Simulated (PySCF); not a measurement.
Substituent chemical shifts

Parent skeleton `[SiH3:1][O:2][SiH2:3][S:4][SiH2:5][SH:6]`; one hydrogen on atom 1 is replaced by X. Hydrogens on one atom are averaged.

Computed data (PySCF 2.14.0 with density-fitted response routines): GFN2-xTB structure, σ from GIAO-PBE0/pcSseg-1. Equivalent nuclei averaged, in vacuum, single conformer, no relativistic terms.

Scale: 29Si, 1H against TMS; H2O for 17O; CS2 for 33S (reference shieldings calculated alike).

Parent (X = H): Si1 -39.5, O2 15.9, Si3 -25.6, S4 -247.9, Si5 -23.6, S6 -260.0, H(Si1) 5.21, H(Si3) 5.54, H(Si5) 5.32 ppm. Effects are Δδ = δ(X) − δ(H), positive for deshielding.

Q: Order these by the shift of H(Si1), most shielded first.
A. X = propynyl
B. X = SH
C. X = CH3

A: A (-0.09 ppm), C (+0.05 ppm), B (+0.58 ppm).

Q: Order these by the shift of Si3, most shielded first.
A. X = propynyl
B. X = OH
C. X = CH3

A: B (-2.8 ppm), C (-0.7 ppm), A (+6.4 ppm).

Q: Order these by the shift of S6, most shielded first.
A. X = SH
B. X = ethynyl
C. X = OH
D. X = propynyl

A: B (-0.6 ppm), C (+1.1 ppm), D (+7.1 ppm), A (+64.0 ppm).

Experimental scales use liquid or dissolved standards, which lie at an offset from isolated H2O (liquid H2O: subtract about 36 ppm).

Run times: 6 timed runs behind this (PBE0/pcSseg-1 NMR shielding; inputs of 14 to 19 atoms) took 45 to 84 s of wall time each (median 59 s), on one thread of Arm Neoverse N1 or Arm Neoverse V1. The hosts were shared, so the times are rough.
